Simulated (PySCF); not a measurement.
Constitutional and geometric isomers with formula C2H6BN. Gas-phase values, no solvent. One relaxed conformer stands for each flexible species; it need not be the lowest. Strings in code marks are SMILES.

Computed with PBE-D3(BJ)/def2-TZVP // B3LYP-D3(BJ)/def2-TZVP in PySCF 2.14.0. Delta-SCF ions had no search for a lower state. Excitations are Tamm–Dancoff values on a coarser integration grid. The basis has no diffuse functions, so Rydberg states are missing or too high.

| species | HOMO–LUMO gap (eV) | LUMO (eV) | brightest of the four lowest singlets (TDA) (eV) | vertical ionisation energy (Delta-SCF) (eV) |
|---|---|---|---|---|
| `CN/C=B/[H]` | 1.68 | -2.48 | 5.30 | 7.31 |
| `B/C=N\C` | 2.04 | -3.55 | 5.37 | 9.10 |
| `B/C=C\N` | 3.34 | -2.16 | 4.89 | 8.68 |
| `[H]/N=C\CB` | 3.40 | -2.67 | – | 9.62 |
| `N(=B)CC` | 6.31 | -0.13 | – | 9.85 |
| `C=NBC` | 4.44 | -1.85 | 6.04 | 9.65 |
